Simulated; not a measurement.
Results of a calculation; reference values are marked as such.
Cf33+, configuration [Kr] 4d10 4f14 5s2 5p3 (the NIST ground configuration).

Code: a radial shooting solver on a logarithmic mesh with Libxc functionals. Model: scalar-relativistic Kohn-Sham, PBE, spin-unpolarised, spherical densities, point nucleus.

Energy parts (hartree):
total: -32449.2383
kinetic: 39517.0319
electron-nucleus: -80870.7023
Hartree: 9393.7600
exchange-correlation: -489.3279

Orbitals (lengths in bohr, moments of r in powers of bohr; <r^-3> diverges for s and p1/2):
[
 {"orbital": "1s", "occ.": "2", "eigenvalue (hartree)": "-5029.748", "<r^2>": "0.0002169", "<r^-3>": "-", "<r^4>": "1.378e-07", "<1/r>": "139.0"},
 {"orbital": "2s", "occ.": "2", "eigenvalue (hartree)": "-994.1925", "<r^2>": "0.003214", "<r^-3>": "-", "<r^4>": "0.00001826", "<1/r>": "32.77"},
 {"orbital": "2p", "occ.": "6", "eigenvalue (hartree)": "-811.7465", "<r^2>": "0.002990", "<r^-3>": "62580", "<r^4>": "0.00001791", "<1/r>": "26.21"},
 {"orbital": "3s", "occ.": "2", "eigenvalue (hartree)": "-283.0659", "<r^2>": "0.02058", "<r^-3>": "-", "<r^4>": "0.0006396", "<1/r>": "12.00"},
 {"orbital": "3p", "occ.": "6", "eigenvalue (hartree)": "-233.1674", "<r^2>": "0.02270", "<r^-3>": "15620", "<r^4>": "0.0008055", "<1/r>": "10.18"},
 {"orbital": "3d", "occ.": "10", "eigenvalue (hartree)": "-194.5463", "<r^2>": "0.01898", "<r^-3>": "1631", "<r^4>": "0.0006254", "<1/r>": "9.374"},
 {"orbital": "4s", "occ.": "2", "eigenvalue (hartree)": "-100.5332", "<r^2>": "0.09249", "<r^-3>": "-", "<r^4>": "0.01215", "<1/r>": "5.291"},
 {"orbital": "4p", "occ.": "6", "eigenvalue (hartree)": "-84.11951", "<r^2>": "0.1093", "<r^-3>": "4342", "<r^4>": "0.01719", "<1/r>": "4.577"},
 {"orbital": "4d", "occ.": "10", "eigenvalue (hartree)": "-69.28879", "<r^2>": "0.1166", "<r^-3>": "423.1", "<r^4>": "0.02045", "<1/r>": "4.152"},
 {"orbital": "4f", "occ.": "14", "eigenvalue (hartree)": "-54.24636", "<r^2>": "0.1076", "<r^-3>": "99.04", "<r^4>": "0.01940", "<1/r>": "3.837"},
 {"orbital": "5s", "occ.": "2", "eigenvalue (hartree)": "-47.44650", "<r^2>": "0.3351", "<r^-3>": "-", "<r^4>": "0.1520", "<1/r>": "2.631"},
 {"orbital": "5p", "occ.": "3", "eigenvalue (hartree)": "-41.42641", "<r^2>": "0.3999", "<r^-3>": "1418", "<r^4>": "0.2171", "<1/r>": "2.333"}
]

The highest occupied level is 5p at -1127.3 eV. Summed over all electrons, <r^2> = 5.775 bohr^2, which gives a Langevin (diamagnetic) susceptibility term of -4.57 x 10^-6 cm^3/mol. The density falls to 0.001 e/bohr^3 at r = 1.32 bohr. For comparison, the ionisation energy in NIST's Atomic Spectra Database is 1120 eV (theoretical). In exact Kohn-Sham theory the highest level is minus the ionisation energy, but local and semilocal functionals leave it too shallow, through self-interaction and a potential that decays too fast; potentials with the right tail come closer.

Beside tabulated values, note that spin-unpolarised runs miss the spin-polarisation part of the exchange energy of open shells, and scalar-relativistic runs lack spin-orbit coupling.

The run behind this needed 0.14 s on one thread (processor not recorded).
